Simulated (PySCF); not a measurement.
Isomers of C11H12, from PBE0-D3(BJ)/def2-SVP geometry optimisation, gas phase in PySCF 2.14.0. One conformer each, no zero-point energy, no frequencies.

Problem. Which isomer lies lower at this level?
A. `[CH:1]#[C:2][C:3](=[CH2:4])[CH2:5][C:6](=[CH2:7])/[CH:8]=[CH:9]/[CH:10]=[CH2:11]` with C2–C3–C5–C6 -53°, C3–C5–C6–C7 109°, C5–C6–C8–C9 0°, C8–C9–C10–C11 -179°: A = 1447, B = 684.4, C = 563.7 MHz, dipole 0.26 D
B. `[CH2:1]=[CH:2][c:3]1[cH:4][cH:5][c:6]([C:7](=[CH2:8])[CH3:9])[cH:10][cH:11]1` with C1–C2–C3–C4 -2°, C5–C6–C7–C8 23°: A = 3334, B = 575.2, C = 496.6 MHz, dipole 0.41 D

Solution. B. That is `C=Cc1ccc(C(=C)C)cc1`, 79.3 kcal/mol below the other.

```json
{"SMILES": "C=Cc1ccc(C(=C)C)cc1", "mapped SMILES": "[CH2:1]=[CH:2][c:3]1[cH:4][cH:5][c:6]([C:7](=[CH2:8])[CH3:9])[cH:10][cH:11]1", "E (Eh)": "-425.56409", "relative (kcal/mol)": "0.0", "relative (kJ/mol)": "0.0", "dipole (D)": "0.41"}
{"SMILES": "C#CC(=C)CC(=C)/C=C/C=C", "mapped SMILES": "[CH:1]#[C:2][C:3](=[CH2:4])[CH2:5][C:6](=[CH2:7])/[CH:8]=[CH:9]/[CH:10]=[CH2:11]", "E (Eh)": "-425.43772", "relative (kcal/mol)": "79.3", "relative (kJ/mol)": "331.8", "dipole (D)": "0.26"}
```

As drawn, the lower has an aromatic ring, which the higher lacks; the higher has a C≡C bond, which the lower lacks.

Time and hardware: of two timed runs behind this (PBE0-D3(BJ)/def2-SVP geometry optimisation; inputs of 23 atoms), the shorter took 3.1 min of wall time and the longer 13 min, on one thread (processor not recorded).
